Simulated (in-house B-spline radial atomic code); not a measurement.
RPA and G0W0 for Mt V (Mt4+), [Rn] 5f14 6d5, highest spin, as one setting changes: the highest l of the empty states. Start: PBE. A dash marks a level of low quasi-particle weight. Computed with a B-spline radial code for spherical atoms: all electrons, scalar-relativistic (spin-free one-electron X2C), finite nucleus, each spin shell either full or empty, empty states to the listed l with an (l + 1/2)⁻⁴ tail; G0W0 by contour deformation at full frequency.

Without the two-electron picture change, the correlation of inner shells comes somewhat too large for so heavy an element.

```json
{"highest l of the empty states": "5", "RPA summed (Eh)": "-8.5487", "RPA extrapolated (Eh)": "-10.371", "G0W0 level (eV)": "6d up -54.53"}
{"highest l of the empty states": "6", "RPA summed (Eh)": "-9.2287", "RPA extrapolated (Eh)": "-10.396", "G0W0 level (eV)": "6d up -54.53"}
{"highest l of the empty states": "7", "RPA summed (Eh)": "?", "RPA extrapolated (Eh)": "?", "G0W0 level (eV)": "?"}
{"highest l of the empty states": "8", "RPA summed (Eh)": "?", "RPA extrapolated (Eh)": "?", "G0W0 level (eV)": "?"}
{"highest l of the empty states": "9", "RPA summed (Eh)": "-9.9413", "RPA extrapolated (Eh)": "-10.287", "G0W0 level (eV)": "6d up -54.55"}
{"highest l of the empty states": "10", "RPA summed (Eh)": "-10.021", "RPA extrapolated (Eh)": "-10.261", "G0W0 level (eV)": "6d up -54.55"}
{"highest l of the empty states": "11", "RPA summed (Eh)": "-10.071", "RPA extrapolated (Eh)": "-10.242", "G0W0 level (eV)": "6d up -54.54"}
```

What belongs in the row for 7?

RPA summed (Eh): -9.5987; RPA extrapolated (Eh): -10.355; G0W0 level (eV): 6d up -54.57.

What belongs in the row for 8?

RPA summed (Eh): -9.8135; RPA extrapolated (Eh): -10.323; G0W0 level (eV): 6d up -54.56.

Cost: 7 timed runs behind this needed 9.2 to 18 s of wall time each (median 14 s), on one thread (processor not recorded).
